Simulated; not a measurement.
Program: an electronic-structure code. Geometries: PBE0-D4/def2-TZVP. ΔE: electronic, gas phase. CCSD(T)/CBS adds triple-zeta CCSD(T) − MP2 to the extrapolated MP2 energy (def2 sets, frozen cores). Functionals use def2-TZVPP. B3LYP here is the variant with VWN-RPA as its local correlation; programs differ in this. One conformer a species, not always the lowest.

`C[SiH2]OC(F)F` + `CCS` → `CCS[SiH2]C` + `OC(F)F`  (ligand exchange at the Si–O bond)

`C[SiH2]OC(F)F`:

Cartesian coordinates in Å:
```
C 1.622 0.565 0.547
Si -0.139 1.024 0.194
O -1.169 -0.289 0.336
C -1.345 -1.281 -0.549
F -0.204 -1.509 -1.262
F -1.624 -2.417 0.113
H 1.997 -0.141 -0.196
H 1.713 0.110 1.536
H 2.252 1.458 0.523
H -0.286 1.591 -1.173
H -0.668 1.977 1.196
H -2.150 -1.088 -1.266
```

`CCS`:

Cartesian coordinates in Å:
```
C -0.013 0.391 -0.880
C -0.354 -0.514 0.284
S 0.065 0.176 1.907
H -0.502 1.362 -0.776
H -0.334 -0.059 -1.824
H 1.064 0.564 -0.941
H -1.432 -0.686 0.340
H 0.117 -1.493 0.181
H 1.390 0.260 1.707
```

`CCS[SiH2]C`:

```xyz
15

C    -1.505    0.771    1.772
C    -0.943    1.518    0.581
S    -0.784    0.501   -0.927
Si    0.949   -0.648   -0.458
C     1.444   -1.569   -2.002
H    -0.845   -0.043    2.080
H    -1.624    1.449    2.622
H    -2.479    0.340    1.536
H    -1.603    2.337    0.289
H     0.032    1.957    0.806
H     2.022    0.279    0.002
H     0.695   -1.607    0.653
H     0.640   -2.231   -2.331
H     1.671   -0.874   -2.813
H     2.330   -2.179   -1.810
```

`OC(F)F`:

Z-matrix (Å, degrees):
```
C
F 1 1.355
F 1 1.355 2 105.7
O 1 1.346 2 111.4 3 -121.2
H 1 1.091 2 109.4 3 117.7
H 4 0.966 1 108.8 2 58.9
```

| level | ΔE (kJ/mol) | difference from CCSD(T)/CBS |
| --- | --- | --- |
| PBE-D4 | 12.8 | -13.6 |
| r2SCAN-D4 | 24.3 | -2.1 |
| PBE0-D4 | 15.9 | -10.5 |
| B3LYP-D4 | 28.2 | 1.8 |
| ωB97X-V | 28.5 | 2.1 |
| ωB97M-V | 28.2 | 1.8 |
| B2PLYP | 31.7 | 5.3 |
| PBE | 16.1 | -10.3 |
| r2SCAN | 25.2 | -1.2 |
| PBE0 | 18.9 | -7.5 |
| B3LYP | 33.7 | 7.3 |
| HF/def2-TZVPP | 45.7 | 19.3 |
| MP2/def2-TZVPP | 24.5 | -1.9 |
| SCS-MP2/def2-TZVPP | 30.8 | 4.4 |
| CCSD/def2-TZVPP | 32.0 | 5.6 |
| CCSD(T)/def2-TZVPP | 28.3 | 1.9 |
| HF/def2-QZVPP | 47.5 | 21.1 |
| MP2/def2-QZVPP | 24.1 | -2.3 |
| SCS-MP2/def2-QZVPP | 30.1 | 3.7 |
| HF/CBS(def2) | 47.7 | 21.3 |
| MP2/CBS(def2) | 22.6 | -3.8 |
| CCSD/CBS(def2) | 30.1 | 3.7 |
| CCSD(T)/CBS | 26.4 | 0 |

Largest T1 diagnostic among the species: 0.012.

The D4 term adds −5.5 kJ/mol with B3LYP and −3.0 kJ/mol with PBE0; it sums over pairs of atoms, weighted by their polarisabilities, and B3LYP, whose exchange is more repulsive, gets the larger term. In def2-TZVPP, CCSD(T) changes the Hartree–Fock value by −17.4 kJ/mol (the triples alone add −3.7 kJ/mol) and MP2 changes it by −21.2 kJ/mol.

CCSD(T)/CBS has its own doubt, a few kJ/mol and more with outer-core shells, so smaller differences from it don't rank the levels.

Wall-clock times of runs on species here (6 to 15 atoms): PBE0-D4/def2-TZVPP single point (4 runs), 1.4 to 3.7 s each on 2 to 4 threads, plus one NVIDIA H100 GPU for one of the runs; B3LYP-D4/def2-TZVPP single point (4 runs), 1.8 to 6 s each on 2 to 4 threads, plus one NVIDIA H100 GPU for one of the runs; B97M-V/def2-TZVPP single point (2 runs), 3.8 to 3.9 s each on 2 to 4 threads; wB97M-V/def2-TZVPP single point (4 runs), 4.3 to 15 s each on 2 to 4 threads, plus one NVIDIA H100 GPU for one of the runs; CCSD(T)/def2-TZVPP single point (4 runs), 4.6 s to 7 min each on 2 to 4 threads, plus one NVIDIA H100 GPU for one of the runs; PBE0-D4/def2-TZVP vibrational analysis (2 runs), 39 to 50 s each on 2 to 4 threads. They ran on various AMD EPYC, Arm Neoverse and Intel Xeon processors (where recorded). Some hosts and some GPUs were shared with other jobs. The program was a development build.
